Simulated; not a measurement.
## Nudged elastic band run: Hf₄HS₈Cl

Input file:

```yaml
crystal:
  lattice:
    - [7.3, 0.0, 0.0]
    - [-3.65, 6.321985, 0.0]
    - [0.0, 0.0, 13.9]
  atoms:
    - { symbol: Hf, position: [-0.00186536, -0.02143519, 0.17710557] }
    - { symbol: S, position: [0.33060979, 0.14384464, 0.28084769] }
    - { symbol: S, position: [0.16414815, 0.31027428, 0.0733115] }
    - { symbol: Hf, position: [-0.00228932, 0.47621497, 0.17683993] }
    - { symbol: S, position: [0.33027048, 0.64317919, 0.28095262] }
    - { symbol: S, position: [0.16352376, 0.81005296, 0.07402025] }
    - { symbol: Hf, position: [0.49730239, -0.02299735, 0.17795472] }
    - { symbol: S, position: [0.83104326, 0.1439782, 0.28061067] }
    - { symbol: S, position: [0.66395867, 0.31052454, 0.07397179] }
    - { symbol: Hf, position: [0.49605324, 0.47618802, 0.17705022] }
    - { symbol: S, position: [0.83096262, 0.64396053, 0.28118108] }
    - { symbol: S, position: [0.664146, 0.80981555, 0.07417859] }
    - { symbol: Cl, position: [0.6853292, 0.34316475, 0.50743748] }
    - { symbol: H, position: [0.74505352, 0.47142011, 0.43432178] }
basis:
  ecutwfc: 420.0
kpoints:
  mp_grid: { grid: [2, 2, 1] }
hamiltonian:
  xc: pbe
  dispersion: d3bj
scf:
  occupations: { method: gaussian, width: 0.05 }
  lower_state_search: "off"
neb:
  images: 5
  f_tol: 0.05
  initial_path: linear
  max_iterations: 38
  final_atoms:
    - { symbol: Hf, position: [-0.00394674, -0.02381194, 0.17705022] }
    - { symbol: S, position: [0.33096264, 0.14396057, 0.28118108] }
    - { symbol: S, position: [0.16414602, 0.30981559, 0.07417859] }
    - { symbol: Hf, position: [-0.00269759, 0.47700269, 0.17795472] }
    - { symbol: S, position: [0.33104328, 0.64397824, 0.28061067] }
    - { symbol: S, position: [0.16395869, 0.81052458, 0.07397179] }
    - { symbol: Hf, position: [0.4977107, -0.02378499, 0.17683993] }
    - { symbol: S, position: [0.8302705, 0.14317923, 0.28095262] }
    - { symbol: S, position: [0.66352378, 0.310053, 0.07402025] }
    - { symbol: Hf, position: [0.49813466, 0.47856485, 0.17710557] }
    - { symbol: S, position: [0.83060981, 0.64384468, 0.28084769] }
    - { symbol: S, position: [0.66414817, 0.81027432, 0.0733115] }
    - { symbol: Cl, position: [1.18532922, 0.84316479, 0.50743748] }
    - { symbol: H, position: [1.24505354, 0.97142015, 0.43432178] }
  order_check: true
```

Command:

```bash
$ dft run input.yaml --threads 2 --pin off --max-ram 5120MiB --backend cpu --events-out ev --progress --plain --runs-dir out
```

Output, in part (warnings, iteration lines):

```
NEB end point (image 0): max|allowed force component| = 2.813e-2 eV/Å (the criterion of neb.relax_end_points is 1.000e-2)
NEB end point (image 6): max|allowed force component| = 2.813e-2 eV/Å (the criterion of neb.relax_end_points is 1.000e-2)
NEB iter   1: max|band force component| = 3.158e-1 eV/Å  barrier→ = 0.1049 eV  barrier← = 0.1049 eV  CI = image 3  Δτ_max = 0.1973 Å  (56 SCF iters)
NEB iter   2: max|band force component| = 3.321e-1 eV/Å  barrier→ = 0.0619 eV  barrier← = 0.0619 eV  CI = image 4  Δτ_max = 0.0999 Å  (40 SCF iters)
NEB iter   3: max|band force component| = 1.679e-1 eV/Å  barrier→ = 0.0522 eV  barrier← = 0.0522 eV  CI = image 4  Δτ_max = 0.1916 Å  (36 SCF iters)
NEB iter   4: max|band force component| = 1.182e-1 eV/Å  barrier→ = 0.0391 eV  barrier← = 0.0391 eV  CI = image 4  Δτ_max = 0.2000 Å  (38 SCF iters)
NEB iter   5: max|band force component| = 8.678e-2 eV/Å  barrier→ = 0.0342 eV  barrier← = 0.0342 eV  CI = image 4  Δτ_max = 0.2000 Å  (36 SCF iters)
NEB iter   6: max|band force component| = 5.174e-2 eV/Å  barrier→ = 0.0308 eV  barrier← = 0.0308 eV  CI = image 4  Δτ_max = 0.2000 Å  (35 SCF iters)
NEB iter   7: max|band force component| = 3.126e-2 eV/Å  barrier→ = 0.0295 eV  barrier← = 0.0295 eV  CI = image 4  Δτ_max = 0.1018 Å  (35 SCF iters)
NEB iter   8: max|band force component| = 5.381e-1 eV/Å  barrier→ = 0.0296 eV  barrier← = 0.0296 eV  CI = image 4  Δτ_max = 0.1335 Å  (7 SCF iters)
NEB iter   9: max|band force component| = 2.339e-2 eV/Å  barrier→ = 0.0295 eV  barrier← = 0.0295 eV  CI = image 4  CI's point: of a kind that is not told: the force calls were inconclusive, a negative curvature could not be distinguished from the path's own, the only one lies far off the path, or fixed occupations may fill a level only in part  Δτ_max = 0.0000 Å  (352 SCF iters)
```

The run converged. The band force fell under the threshold earlier too, but the program's further tests of the path sent the band on. Beside the main top the profile has a ripple of under 15 meV (maxima at images 1, 4), which may be a very shallow well or noise. By the program's own check the climbing image is of a kind that is not told: the force calls were inconclusive, a negative curvature could not be distinguished from the path's own, the only one lies far off the path, or fixed occupations may fill a level only in part (lowest curvatures found: -0.15 and 0.05 eV/Å²). Limits of this set-up: slab without dipole correction.

Final band:

```
image  path coordinate (Å)  energy (eV)
    0                 0.00        0.000
    1                 1.18        0.008
    2                 2.36        0.007
    3                 3.54        0.003
    4                 4.72        0.030
    5                 5.19        0.012
    6                 5.65        0.000
```

The run took 7.4 min on 2 threads of Intel(R) Xeon(R) Platinum 8488C (Sapphire Rapids), on a shared host, peak memory 2 GiB.
